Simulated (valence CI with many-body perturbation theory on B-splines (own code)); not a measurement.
# Rf LXXI in brief

Method: relativistic CI+MBPT: six valence electrons over a frozen Dirac-Fock core [Ar] 3d10, radial functions for each j: 9 s, 9 p, 8 d, 6 f, 3 g, 1 h, with the one-electron correlation potential Σ1, the two-electron term Σ2, the three-electron term Σ3, Breit, model QED; selected CI, second order for the rest, scaled by the run's own slope (own B-spline code, finite nucleus).

The last digits are not significant, and no measured levels were compared; by estimate large intervals hold to a few tenths of a per cent, small ones and those within an open d or f shell to about a per cent. Among the levels kept, up to 680 cm⁻¹ of a level comes from second order outside the variational space, and about a tenth of that is noise between levels of different J, which matters for small intervals.

Levels are named by their leading jj configuration (3d3/2^4 stands for four electrons in 3d with j = 3/2), which in mixed levels can hold well under half, so a name can repeat and another be missing.

Rates and lifetimes use the calculated energies. Strong lines usually hold to 10 to 20 %, long lifetimes can be off by a factor of two.

Question: What is the ground level?

Answer: (4s^2 4p1/2^2 4p3/2^2) J=2, composition 67 % 4s2.4p4 3P + 32 % 4s2.4p4 1D, g = 1.326.

Question: How well does LS coupling describe the low levels?

Answer: Among the lowest 20 levels the leading LS term, summed over configurations, holds 46 % on average. For single configurations the figures are 45 % in LS and 97 % in jj coupling. Terms mix most in the J = 2 level at 668.86 eV, where the leading one holds 22 %.

Question: What are the static dipole polarisabilities of the lowest levels?

Answer: (4s^2 4p1/2^2 4p3/2^2) J=2 0.00617; (4s^2 4p1/2^2 4p3/2^2) J=0 0.00616 bohr³, of which the core gives 0.000385.

Question: Among levels below 911.26 eV, which E1 lines absorb most strongly from the ground level?

Answer: to (4s^2 4p1/2 4p3/2^2 4d3/2) J=3 at 1.379 nm, f = 0.779; to (4s^2 4p1/2 4p3/2^2 4d3/2) J=2 at 1.374 nm, f = 0.675; to (4s^2 4p1/2^2 4p3/2 4d5/2) J=3 at 3.032 nm, f = 0.489.

Question: Name the longest-lived excited levels whose lifetime is computed, and their main decay.

Answer: (4s^2 4p1/2^2 4p3/2 4d3/2) J=0 at 271.34 eV lives 6.47 s, mostly by M2 to (4s^2 4p1/2^2 4p3/2^2) J=2; (4s^2 4p1/2^2 4p3/2^2) J=0 at 14.47 eV lives 89.2 ms, mostly by E2 to (4s^2 4p1/2^2 4p3/2^2) J=2; (4s^2 4p1/2^2 4p3/2 4d5/2) J=4 at 385.22 eV lives 119 ns, mostly by M1 to (4s^2 4p1/2^2 4p3/2 4d3/2) J=3.

Question: What is the ionisation energy?

Answer: 5306.8 eV; NIST lists 5300 ± 60 eV (theoretical).

Question: Where does the other parity begin?

Answer: At (4s^2 4p1/2^2 4p3/2 4d3/2) J=2, 266.34 eV.

Timing: the calculation behind this took 9.8 min of wall time on one thread of Intel Xeon at 2.3 GHz. The host was shared with other jobs, which can slow a run.
